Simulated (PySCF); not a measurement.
# Electron correlation in Pt(68+) (platinum, charge +68)

[Ne], closed-shell 1S. Computed with PySCF 2.14 in an uncontracted even-tempered set (15 s from 48 bohr⁻², ratio 2.5; 9 p from 63 bohr⁻², ratio 2.5; 5 d from 250 bohr⁻², ratio 2.7; 4 f from 370 bohr⁻², ratio 2.7), with the non-relativistic Hamiltonian (point nucleus). Frozen: nothing; 10 electrons correlated; the 10 highest virtual orbitals of each spin left out.

| level | correlation energy (mhartree) |
| --- | --- |
| CCSD | -376.29 |
| (T) | -0.03 |
| CCSD(T) | -376.32 |

Diagnostics: T1 = 1.6e-05, D1 = 0.0000, largest double amplitude 0.002.

A non-relativistic calculation at this Z misses sizeable relativistic shifts.

Cost of the coupled-cluster step: about 8 core-seconds, for 10 correlated electrons.

At this charge a non-relativistic calculation is a model, useful for the Z dependence of the correlation energy.
